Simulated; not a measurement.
The numbers below are computed, except where a source is named.
Mg II, configuration [Ne] 3p1 (not the ground configuration).

Level of theory: non-relativistic Kohn-Sham, SCAN, spin-unpolarised, spherical densities, point nucleus; meta-GGA in the generalised Kohn-Sham scheme (a radial shooting solver on a logarithmic mesh with Libxc functionals).

Energy parts (hartree):
| part | energy |
|---|---|
| total | -199.61939 |
| kinetic | 199.28602 |
| electron-nucleus | -474.08938 |
| Hartree | 91.39326 |
| exchange-correlation | -16.20930 |

Orbitals (lengths in bohr, moments of r in powers of bohr; <r^-3> diverges for s and p1/2):
| orbital | occ. | eigenvalue (hartree) | <r^2> | <1/r> | <r^-3> | <r^4> |
|---|---|---|---|---|---|---|
| 1s | 2 | -46.94865 | 0.02309 | 11.58 | - | 0.001388 |
| 2s | 2 | -3.44599 | 0.5799 | 2.103 | - | 0.6365 |
| 2p | 6 | -2.17311 | 0.5974 | 1.961 | 25.56 | 0.8309 |
| 3p | 1 | -0.27669 | 14.49 | 0.3639 | 1.031 | 345.0 |

The highest occupied level is 3p at -7.529 eV. The density falls to 0.001 e/bohr^3 at r = 4.19 bohr. The electron density at the nucleus is 1092 e/bohr^3. Summed over all electrons, <r^2> = 19.28 bohr^2, which gives a Langevin (diamagnetic) susceptibility term of -15.3 x 10^-6 cm^3/mol.

The run behind this took 0.06 s (wall time) on one thread (processor not recorded).
